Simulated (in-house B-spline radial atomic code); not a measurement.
Whole-atom quantities along the 85-electron series, configuration [Xe] 4f14 5d10 6s2 6p5. Computed with an all-electron radial atomic-structure program (B-spline basis): non-relativistic Hartree-Fock, average of the configuration, point nuclei.

This level leaves out relativity, spin-orbit splitting included, which matters for heavy ions.

```csv
ion,Z,E/Z² (Eh),Σ<r²> (bohr²),n(0)/Z³ (bohr⁻³),Lamb diamagnetic shielding (ppm),repulsion over attraction
At,85,-2.9435,81.577,0.71955,10560.1,0.15888
Rn+,86,-2.9565,69.534,0.71988,10722.1,0.15815
Fr2+,87,-2.9693,61.254,0.7202,10883.6,0.15735
Ra3+,88,-2.982,55.012,0.72052,11044.7,0.15652
Ac4+,89,?,?,?,?,?
Th5+,90,?,?,?,?,?
Pa6+,91,-3.019,42.52,0.72146,11526.4,0.15385
U7+,92,-3.0309,39.559,0.72176,11686.5,0.15293
```

**Question.** Fill in the row of Ac4+.

**Answer.** E/Z² (Eh): -2.9945; Σ<r²> (bohr²): 50.05; n(0)/Z³ (bohr⁻³): 0.72084; Lamb diamagnetic shielding (ppm): 11205.5; repulsion over attraction: 0.15565.

**Question.** Fill in the row of Th5+.

**Answer.** E/Z² (Eh): -3.0068; Σ<r²> (bohr²): 45.966; n(0)/Z³ (bohr⁻³): 0.72115; Lamb diamagnetic shielding (ppm): 11366; repulsion over attraction: 0.15476.

**Question.** With what power of Z does the column «Σ<r²> (bohr²)» change over this range?

**Answer.** A fit of the logarithm of its size against log Z from Z = 85 to 92 has slope -8.94. Unscreened non-relativistic hydrogenic orbitals would give -2.

Cost: 8 timed runs behind this took 0.1 to 0.17 s of wall time each (median 0.11 s), on one thread (processor not recorded).
